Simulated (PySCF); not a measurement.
All of these have the formula C6H8O. Level of theory: TDDFT B3LYP/def2-SVPD, vertical, gas phase, core orbitals frozen in the response in PySCF 2.14.0, density-fitted response routines. Geometries: GFN2-xTB; one conformer of each isolated species. Triplets are in the Tamm–Dancoff approximation.

A. `CC=C=CC(C)=O`
B. `C=C[C@@H]1C=COC1`
C. `CC#CCC(C)=O`
D. `C#CC[C@@H]1CCO1`

Lowest singlet levels (six at most, fewer where fewer were computed) with oscillator strengths:

1. 284 nm (f 0.000); 218 nm (f 0.007); 209 nm (f 0.000); 201 nm (f 0.007); 190 nm (f 0.002); 188 nm (f 0.001); T1 3.85 eV
2. 330 nm (f 0.000); 249 nm (f 0.000); 215 nm (f 0.065); 198 nm (f 0.317); 198 nm (f 0.019); 194 nm (f 0.223); T1 3.31 eV
3. 189 nm (f 0.007); 186 nm (f 0.001); 182 nm (f 0.007); 182 nm (f 0.003); 176 nm (f 0.002); 174 nm (f 0.000); T1 5.53 eV
4. 244 nm (f 0.043); 215 nm (f 0.020); 200 nm (f 0.054); 191 nm (f 0.008); 190 nm (f 0.048); 185 nm (f 0.100); T1 3.98 eV

Problem. Match each spectrum to its molecule.

Solution. 1 = C, 2 = A, 3 = D, 4 = B.
- A: S1 at 3.75 eV, HOMO→LUMO (97%); Löwdin shares by element: HOMO oxygen 50%, carbon 28% or more (atoms not listed hold the other 21%); LUMO carbon 56% or more, oxygen 22% (atoms not listed hold the other 21%); HOMO -6.91 and LUMO -1.68 eV.
- B: S1 at 5.08 eV, HOMO→LUMO (95%); Löwdin shares by element: HOMO carbon 56% or more, oxygen 28% (atoms not listed hold the other 16%); LUMO carbon 71% or more (atoms not listed hold the other 29%); HOMO -6.11 and LUMO -0.27 eV.
- C: S1 at 4.37 eV, HOMO→LUMO (89%), HOMO-2→LUMO (10%); Löwdin shares by element: HOMO oxygen 39%, carbon 37% or more (atoms not listed hold the other 24%); LUMO carbon 55% or more, oxygen 32%; HOMO -6.86 and LUMO -0.84 eV.
- D: S1 at 6.55 eV, HOMO→LUMO (85%); Löwdin shares by element: HOMO oxygen 49%, carbon 23% or more (atoms not listed hold the other 28%); LUMO carbon 45% or more (atoms not listed hold the other 55%); HOMO -7.10 and LUMO 0.38 eV.

Timing: 4 timed runs behind this (TDDFT B3LYP/def2-SVPD; inputs of 15 atoms) took 31 to 53 s of wall time each, on one thread (processor not recorded).
